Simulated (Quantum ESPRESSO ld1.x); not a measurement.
Results of a calculation; reference values are marked as such.
Species: Np62+. Configuration: [Ar] 3d10 4s2 4p1. Level of theory: Dirac Kohn-Sham, LDA (Slater exchange, Perdew-Zunger correlation), spin-unpolarised, spherical densities, point nucleus; open shells are shared between the two j in proportion to 2j + 1 (ld1.x of Quantum ESPRESSO 7.5).

Unscreened Slater integrals over Kohn-Sham orbitals (cm^-1). Large and small components are both included. Empty in this configuration: 4d3/2, 4d5/2, 5s1/2.

\begin{tabular}{lr}
integral & value \\ \hline
F0(5s1/2,5s1/2) & 419240 \\
F0(5s1/2,4d5/2) & 493030 \\
G2(5s1/2,4d5/2) & 57451 \\
F0(5s1/2,4d3/2) & 495850 \\
G2(5s1/2,4d3/2) & 55784 \\
F0(5s1/2,4p3/2) & 489520 \\
G1(5s1/2,4p3/2) & 54049 \\
F0(5s1/2,4p1/2) & 499960 \\
G1(5s1/2,4p1/2) & 52944 \\
F0(4d5/2,4d5/2) & 676460 \\
F2(4d5/2,4d5/2) & 341290 \\
F4(4d5/2,4d5/2) & 233050 \\
F0(4d5/2,4d3/2) & 684080 \\
F2(4d5/2,4d3/2) & 344090 \\
G2(4d5/2,4d3/2) & 340580 \\
G4(4d5/2,4d3/2) & 232750 \\
F0(4d5/2,4p3/2) & 664860 \\
F2(4d5/2,4p3/2) & 334930 \\
G1(4d5/2,4p3/2) & 405090 \\
G3(4d5/2,4p3/2) & 262510 \\
F0(4d5/2,4p1/2) & 693430 \\
G3(4d5/2,4p1/2) & 278130 \\
F0(4d3/2,4d3/2) & 692120 \\
F2(4d3/2,4d3/2) & 347670 \\
F0(4d3/2,4p3/2) & 671930 \\
F2(4d3/2,4p3/2) & 336420 \\
G1(4d3/2,4p3/2) & 398450 \\
G3(4d3/2,4p3/2) & 259360 \\
F0(4d3/2,4p1/2) & 701900 \\
G1(4d3/2,4p1/2) & 445130 \\
F0(4p3/2,4p3/2) & 656600 \\
F2(4p3/2,4p3/2) & 336700 \\
F0(4p3/2,4p1/2) & 682970 \\
G2(4p3/2,4p1/2) & 330010 \\
F0(4p1/2,4p1/2) & 715030 \\
\end{tabular}

Run time: the calculation behind this took 1.3 s (wall time) on one thread (processor not recorded).
